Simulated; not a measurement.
Minus the highest occupied eigenvalue as an estimate of the ionisation energy, Lr40+ to Lr59+. The LB94 potential has the -1/r tail that LDA and GGA lack but no energy functional. All-electron calculation, non-relativistic Kohn-Sham, LB94 model potential, spin-polarised, spherical densities, point nucleus; open shells are filled with parallel spins first (spin-orbit coupling, left out, can overturn this in heavy ions); relativity is left out, which matters for an element this heavy. Program: a radial shooting solver on a logarithmic mesh with Libxc functionals.

species           configuration     HOMO  -e(HOMO) (eV)  <r> (bohr)  IE, NIST (eV)    kind
Lr40+    [Kr] 4d10 4f14 5s2 5p1    5p up         1460.0       0.567           1620  theory
Lr41+        [Kr] 4d10 4f14 5s2       5s         1574.1       0.558           1760  theory
Lr42+        [Kr] 4d10 4f14 5s1    5s up         1616.9       0.555           1810  theory
Lr43+            [Kr] 4d10 4f14       4f         2200.1       0.275           2010  theory
Lr44+            [Kr] 4d10 4f13  4f down         2279.0       0.273           2100  theory
Lr45+            [Kr] 4d10 4f12  4f down         2358.8       0.270           2190  theory
Lr46+            [Kr] 4d10 4f11  4f down         2439.6       0.268           2290  theory
Lr47+            [Kr] 4d10 4f10  4f down         2521.3       0.266           2380  theory
Lr48+             [Kr] 4d10 4f9  4f down         2604.0       0.264           2470  theory
Lr49+             [Kr] 4d10 4f8  4f down         2687.5       0.262           2570  theory
Lr50+             [Kr] 4d10 4f7    4f up         2787.6       0.260           2670  theory
Lr51+             [Kr] 4d10 4f6    4f up         2873.7       0.258           2780  theory
Lr52+             [Kr] 4d10 4f5    4f up         2960.7       0.256           2860  theory
Lr53+             [Kr] 4d10 4f4    4f up         3048.7       0.254           2960  theory
Lr54+             [Kr] 4d10 4f3    4f up         3137.6       0.252           3060  theory
Lr55+             [Kr] 4d10 4f2    4f up         3227.3       0.250           3150  theory
Lr56+             [Kr] 4d10 4f1    4f up         3318.0       0.249           3250  theory
Lr57+                 [Kr] 4d10       4d         3744.7       0.275           3741  theory
Lr58+                  [Kr] 4d9  4d down         3827.5       0.274           3821  theory
Lr59+                  [Kr] 4d8  4d down         3910.8       0.273           3906  theory

Reference values: NIST Atomic Spectra Database (exp. = measured, semi-emp. = semi-empirical, theory = theoretical value adopted there). Relativity is left out here, which matters for elements this heavy. Open shells are spherical and high-spin; term and fine-structure splittings are not resolved. For the highly charged ions the gap to NIST does not measure LB94 alone. Relativity, which these runs lack, binds the s electron of Lr42+ more strongly by about 47 eV (Dirac minus Schroedinger energy of a one-electron ion with the same level; inner penetration adds to it), while NIST minus -e(HOMO) is 193.12 eV. Steps in the NIST column where removal passes from j = l + 1/2 to j = l - 1/2 have no counterpart in these runs.

Cost: 20 timed runs behind this needed 0.19 to 0.29 s of wall time each (median 0.24 s), on one thread (processor not recorded).
